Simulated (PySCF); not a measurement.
Furfural, C5H4O2.
Numbering: `[O:1]=[CH:2][c:3]1[cH:4][cH:5][cH:6][o:7]1`

Cartesian coordinates in Å at the PBE0-D3(BJ)/def2-TZVP level; atoms count from 1:
```
atom  x, y, z in Å
O1    -2.6615    0.9450    0.6591
C2    -1.9661   -0.0398    0.5969
C3    -0.5791   -0.0237    0.1765
C4     0.2651    0.9721   -0.2213
C5     1.5056    0.3534   -0.5039
C6     1.3259   -0.9734   -0.2582
O7     0.0748   -1.2179    0.1530
H8    -2.3495   -1.0455    0.8634
H9     0.0056    2.0159   -0.2942
H10    2.4142    0.8226   -0.8450
H11    1.9789   -1.8279   -0.3311
```

NICS is the negative of the GIAO shielding at a point without a nucleus: at the ring centre (0) and 1 Å above and below it (1); zz is the component along the ring normal. Level: GIAO B97-2/pcSseg-2 (PySCF, non-relativistic, gas phase) on the PBE0-D3(BJ)/def2-TZVP geometry, one conformer.

Ring bond lengths (Å): C3–C4 1.365, C4–C5 1.415, C5–C6 1.361, C6–O7 1.339, O7–C3 1.362.

Give the NICS values of each ring in ppm.

| ring | type | NICS(0) | NICS(1), two faces | NICS(1)zz, two faces | rms pucker (Å) | centre to ring atoms, mean (Å) |
| --- | --- | --- | --- | --- | --- | --- |
| C3–C4–C5–C6–O7 | 5-membered ring with O; formal bonds all aromatic | -11.3 | -9.4 / -9.4 | -26.8 / -26.8 | 0.00 | 1.16 |

What can be read from them?

- C3–C4–C5–C6–O7: mean NICS(1)zz -26.8 ppm, shielded. For a flat ring without four-coordinate atoms the NICS criterion counts such a value as aromatic.

What does the geometric index give? HOMA = 1 − mean of α(R − Ropt)² over the ring bonds, with Krygowski's 1993 parameters (CC: Ropt 1.388 Å, α 257.7 Å⁻²; CO: Ropt 1.265 Å, α 157.38 Å⁻²).

- C3–C4–C5–C6–O7: HOMA 0.43; the largest term is that of O7–C3, α(R − Ropt)² = 1.47.

What is the mean of the two in-plane components of NICS at the first NICS(1) probe listed for ring C3–C4–C5–C6–O7, 1 Å off the ring?

The isotropic value is a third of the trace: (3 × -9.4 − (-26.8))/2 = -0.7 ppm.

How do the values depend on the level or the medium?

| level | NICS(0), C3–C4–C5–C6–O7 | mean NICS(1)zz, C3–C4–C5–C6–O7 |
| --- | --- | --- |
| B97-2/pcSseg-2, gas | -11.3 | -26.8 |
| KT3/pcSseg-2, gas | -11.3 | -26.4 |
| PBE0/pcSseg-2, gas | -11.2 | -27.0 |
| wB97X-D/pcSseg-2, gas | -11.1 | -26.9 |
| WP04/pcSseg-2, IEF-PCM chloroform | -11.1 | -25.0 |
| wB97X-D/pcSseg-2, IEF-PCM chloroform | -10.9 | -26.7 |

The geometry is the same throughout; the continuum's cavity takes Bondi-type radii × 1.2.

Wall-clock times with 11 atoms in the input: WP04/pcSseg-2 NMR shielding, 49 s; B97-2/pcSseg-2 NMR shielding, 49 s; wB97X-D/pcSseg-2 NMR shielding (2 runs), 63 to 64 s each; PBE0/pcSseg-2 NMR shielding, 66 s; KT3/pcSseg-2 NMR shielding, 72 s. They ran on 2 threads of AMD EPYC. Each time covers all that its run computed. The hosts were shared with other jobs.
